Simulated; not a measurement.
Species: H₂Ge, SMILES `[GeH2]` (charge 0, multiplicity 1).

Question: Give a relaxed geometry from PBE0-D3(BJ)/def2-TZVP.

Answer: The end point of this relaxation, a bent singlet minimum.
Z-matrix (Å, degrees):
```
Ge
H 1 1.5945
H 1 1.5945 2 90.64
```
